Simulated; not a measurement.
## Two structures, one formula

The two ends of one reaction step of CH8OSi2, closed shell (PBE0-D4/def2-TZVP).

A:

| atom | x (Å) | y (Å) | z (Å) |
| --- | --- | --- | --- |
| Si1 | -1.5913 | -0.1980 | 0.1731 |
| C2 | 1.4212 | -0.7513 | 1.1030 |
| O3 | -2.0891 | -1.6194 | -0.0453 |
| H4 | 0.7172 | -1.5634 | 0.9107 |
| H5 | -1.7880 | 0.5228 | 1.4688 |
| Si6 | -0.5659 | 1.0647 | -1.5217 |
| H7 | 2.1478 | -1.0873 | 1.8426 |
| H8 | 1.9370 | -0.4848 | 0.1811 |
| H9 | 0.9077 | 0.1250 | 1.5067 |
| H10 | 0.2537 | 0.1651 | -2.3691 |
| H11 | -1.6332 | 1.7032 | -2.3365 |
| H12 | 0.2827 | 2.1233 | -0.9132 |

B:

| atom | x (Å) | y (Å) | z (Å) |
| --- | --- | --- | --- |
| Si1 | -0.4627 | -0.2450 | 0.3925 |
| C2 | 1.2514 | -0.3411 | 1.1314 |
| O3 | -1.0080 | -1.7266 | -0.1105 |
| H4 | -1.1995 | -2.3812 | 0.5625 |
| H5 | -1.3812 | 0.3109 | 1.4338 |
| Si6 | -0.5059 | 1.1255 | -1.5057 |
| H7 | 1.2640 | -0.9857 | 2.0149 |
| H8 | 1.9707 | -0.7358 | 0.4101 |
| H9 | 1.5873 | 0.6530 | 1.4402 |
| H10 | 0.4011 | 0.5969 | -2.5617 |
| H11 | -1.8784 | 1.2364 | -2.0686 |
| H12 | -0.0391 | 2.4926 | -1.1389 |

Basis: def2-TZVPP; cores frozen in the correlated methods. B3LYP uses VWN-RPA correlation.

(1) Which structure is lower at CCSD(T), and by how much? (An estimate is asked for; the value comes from the calculation.)

T1 diagnostic: at most 0.018.

## Answers

(1) The calculation gives: B, by 1.714 eV (electronic energy, against the other). By their contacts, A is a complex of Si₂H₄O ([O][SiH][SiH3]) + CH₄ and B is CH₈OSi₂ ([CH3][SiH]([OH])[SiH3]).

All methods give the same order:

| method | E(B) − E(A) (eV) |
| --- | --- |
| SPW92 | -1.854 |
| PBE-D4 | -1.570 |
| BLYP-D4 | -1.363 |
| r2SCAN-D4 | -1.714 |
| B97M-V | -1.680 |
| PBE0-D4 | -1.833 |
| B3LYP-D4 | -1.605 |
| r2SCAN0-D4 | -1.903 |
| BHLYP-D4 | -1.863 |
| CAM-B3LYP-D4 | -1.748 |
| wB97X-V | -1.821 |
| wB97M-V | -1.766 |
| B2PLYP | -1.615 |
| PBE-QIDH | -1.901 |
| RPA on PBE | -1.582 |
| HF | -1.972 |
| MP2 | -1.693 |
| CCSD | -1.796 |
| CCSD(T) | -1.714 |

Labels in which every atom is bracketed show which atoms are joined, not bond orders.

For scale, one of the runs: CCSD(T)/def2-TZVPP, 258 basis functions (an equivalent command: `dft run in.yaml --threads 4`). The run took 110 s on 4 CPU threads (shared host), with 5.6 GiB of host memory at its peak.
